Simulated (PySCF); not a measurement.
## Continuum solvent and chemical shifts

Geometry:
| atom | x (Å) | y (Å) | z (Å) |
| --- | --- | --- | --- |
| C1 | -1.762 | 0.799 | 0.598 |
| Si2 | -1.336 | -0.748 | -0.386 |
| Si3 | 0.850 | -0.587 | -1.236 |
| Si4 | 2.141 | 0.350 | 0.478 |
| Cl5 | 1.587 | -0.644 | 2.230 |
| H6 | -1.075 | 0.910 | 1.451 |
| H7 | -2.788 | 0.736 | 0.992 |
| H8 | -1.690 | 1.702 | -0.028 |
| H9 | -1.404 | -1.964 | 0.482 |
| H10 | -2.294 | -0.936 | -1.522 |
| H11 | 1.407 | -1.927 | -1.600 |
| H12 | 0.922 | 0.302 | -2.441 |
| H13 | 1.824 | 1.797 | 0.666 |
| H14 | 3.616 | 0.198 | 0.316 |

GIAO PBE0/pcSseg-1 in PySCF 2.14.0 with density-fitted response routines on one PBE0-D3(BJ)/def2-SVP conformer, non-relativistic, equivalent nuclei averaged. Solvents enter as an IEF-PCM continuum (acetone with ε = 20.5, dimethylsulfoxide with ε = 46.8) around the gas-phase geometry. Shifts are referred to TMS computed in the same medium.

Gas phase, δ in ppm: C1 -9.2, Si4 -15.0, Si2 -71.2, Si3 -108.2, H13/H14 5.38, H9/H10 4.14, H11/H12 3.46, H6/H7/H8 0.43. Dipole moment 1.69 D.

Task: How does each δ change in the continuum?

Result: 
| atoms | environment | Δδ, acetone | Δδ, dimethylsulfoxide |
| --- | --- | --- | --- |
| C1 | methyl carbon bonded to Si | +0.4 | +0.4 |
| Si4 | silicon bonded to Cl, Si, 2 H | +2.5 | +2.6 |
| Si2 | silicon bonded to C, Si, 2 H | +0.6 | +0.7 |
| Si3 | silicon bonded to 2 Si, 2 H | +1.4 | +1.5 |
| H13/H14 | hydrogen on a silicon bonded to Cl, Si | +0.06 | +0.06 |
| H9/H10 | hydrogen on a silicon bonded to C, Si | -0.12 | -0.13 |
| H11/H12 | hydrogen on a silicon bonded to 2 Si | +0.01 | +0.01 |
| H6/H7/H8 | hydrogen on a methyl carbon bonded to Si | +0.06 | +0.06 |

Changes are relative to the gas phase. The dipole moment becomes 2.30 D in acetone, 2.33 D in dimethylsulfoxide.

Task: Which of the listed nuclei move most (in ppm), and what does the model miss?

Result: Si4 (silicon bonded to Cl, Si, 2 H, +2.6 ppm) in dimethylsulfoxide. A continuum only polarises the solute; specific hydrogen bonds, the anisotropy of aromatic solvents and changes of geometry or conformer are outside it.

Time and hardware: 3 timed runs behind this (PBE0/pcSseg-1 NMR shielding; inputs of 14 atoms) needed 16 to 17 s of wall time each, on one thread of Arm Neoverse V2. The hosts were shared with other jobs.
